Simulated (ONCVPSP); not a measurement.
berkelium (Bk), ONCV: configuration errors across variants

- Element: Bk (Z = 97)
- Generator: ONCVPSP 4.0.1
- Type: optimised norm-conserving Vanderbilt (ONCV)
- Functional: PBE
- Relativity: scalar-relativistic
- Frozen core: [Xe] 4f14 5d10
- Valence charge: 19
- Reference configuration: 5f9 6s2 6p6 6d1 7s1
- Partial waves: 6s+7s: rc 1.85 bohr, ncon 3, nbas 6, qcut 6.5 1/bohr, 2 projectors; 6p: rc 2.70 bohr, ncon 4, nbas 8, qcut 6 1/bohr, 2 projectors, debl 3.4 Ha; 6d: rc 3.05 bohr, ncon 4, nbas 7, qcut 2.9 1/bohr, 3 projectors, debl 3.3 Ha; 5f: rc 1.05 bohr, ncon 5, nbas 10, qcut 11.5 1/bohr, 1 projector
- Local potential: polynomial inside 1.05 bohr (lpopt 1, dvloc0 0 Ha)
- Core correction: polynomial model core, fcfact 0.75

All-electron excitation energies from the reference (eV): (1) 5f9 6s2 6p6 6d0 7s2 -3.044; (2) 5f9 6s2 6p6 6d0 7s1 3.481; (3) 5f8 6s2 6p6 6d1 7s2 1.172.

1 further variants failed, have other tests or too few solved ones, and are left out.

A true bound ghost makes a file unfit for plane-wave use even where its test errors are small: the radial tests pick states by their node count and pass the ghost by.

Errors AE − PS in meV (a dash: test not solved or not reliable):

| change | (1) | (2) | (3) | bound ghosts | GHOST(+) flags above zero |
| --- | --- | --- | --- | --- | --- |
| base | +3.1 | -3.2 | +45 | s | p, d |
| f: qcut 14.6 | +3.1 | -3.2 | +45 | s | p, d |
| local potential polynomial inside 1.05 bohr (lpopt 1, dvloc0 3.5 Ha) | +3.1 | -3.3 | +45 | s | p, d |
| d: qcut 2.4 | +4.4 | -2.1 | +38 | s | p, d |
| f: nproj 0; local potential the f channel | +2.9 | -3.5 | +44 | s, p | s, d |
| d: rc 2.56 | +1.6 | -4.7 | +53 | s | p, d |

Q: Give the same row for: p: ncon 3, nbas 7.

A: +3.1, -3.2, +44; bound ghosts: s; GHOST(+) flags above zero: p, d.

Timing: 7 timed runs behind this needed 8.3 to 8.9 s of wall time each (median 8.5 s), on one thread (processor not recorded).
